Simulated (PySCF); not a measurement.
The 27-electron isoelectronic series, non-relativistic

Calculated with PySCF 2.14 from differences of total energies of unrestricted determinants, without spin-orbit coupling. Each ion has its own even-tempered basis scaled to its charge (17s11p8d4f4g for the first); frozen: [Ne]. Ionisation energies in eV.

```
  ion  configuration      UHF      LDA      PBE     PBE0   r2SCAN  MP2 (outer shells)  NIST (with spin-orbit, Breit and QED)
Cd²¹⁺  [Ar] 3d9 (2D)   1031.5   1033.4   1032.3   1032.6   1031.8              1033.3                           1026 ± 4 (t)
Te²⁵⁺  [Ar] 3d9 (2D)   1384.1   1385.8   1384.6   1385.1   1384.2              1385.9                           1377 ± 4 (t)
Ba²⁹⁺  [Ar] 3d9 (2D)   1785.5   1786.9   1785.7   1786.2   1785.3              1787.3                           1776 ± 4 (t)
Nd³³⁺  [Ar] 3d9 (2D)   2235.4   2236.5   2235.4   2236.0   2235.0              2237.2                           2224 ± 5 (t)
Gd³⁷⁺  [Ar] 3d9 (2D)   2734.0   2734.8   2733.6   2734.3   2733.2              2735.7                           2720 ± 4 (t)
Er⁴¹⁺  [Ar] 3d9 (2D)   3281.0   3281.6   3280.3   3281.1   3280.0              3282.8                           3265 ± 4 (t)
Yb⁴³⁺  [Ar] 3d9 (2D)   3572.7   3573.2   3571.9   3572.7   3571.5              3574.5                           3555 ± 4 (t)
 W⁴⁷⁺  [Ar] 3d9 (2D)   4192.6   4192.7   4191.4   4192.3   4191.1              4194.3                           4180 ± 4 (s)
Pt⁵¹⁺  [Ar] 3d9 (2D)   4860.8   4860.7   4859.4   4860.4   4859.1              4862.6                           4839 ± 4 (t)
Pb⁵⁵⁺  [Ar] 3d9 (2D)   5577.6   5577.2   5575.9   5576.9   5575.6              5579.3                           5555 ± 5 (t)
Rn⁵⁹⁺  [Ar] 3d9 (2D)   6342.8   6342.1   6340.8   6341.9   6340.5              6344.5                           6318 ± 7 (t)
Th⁶³⁺  [Ar] 3d9 (2D)   7156.5   7155.5   7154.1   7155.4   7153.9              7158.2                          7130 ± 19 (t)
Pu⁶⁷⁺  [Ar] 3d9 (2D)   8018.6   8017.3   8015.9   8017.2   8015.7              8020.3                          7990 ± 40 (t)
Cf⁷¹⁺  [Ar] 3d9 (2D)   8929.2   8927.7   8926.3   8927.7   8926.0              8931.0                          8900 ± 60 (t)
No⁷⁵⁺  [Ar] 3d9 (2D)   9888.1   9886.3   9884.9   9886.3   9884.6              9889.8                         9860 ± 100 (t)
Sg⁷⁹⁺  [Ar] 3d9 (2D)  10895.6  10893.4  10892.0  10893.5  10891.8             10897.3                        10870 ± 140 (t)
Ds⁸³⁺  [Ar] 3d9 (2D)  11951.3  11948.8  11947.4  11949.0  11947.2             11953.0                        11930 ± 190 (t)
```

Each ion has its own basis, so a series isn't perfectly smooth.

NIST values marked (s) are semi-empirical, (t) theoretical. Open shells are high-spin determinants of the terms that Hund's rules give.

All relativistic terms are absent from the calculated values; where these lie close to NIST, scalar and spin-orbit shifts of opposite sign can cancel.
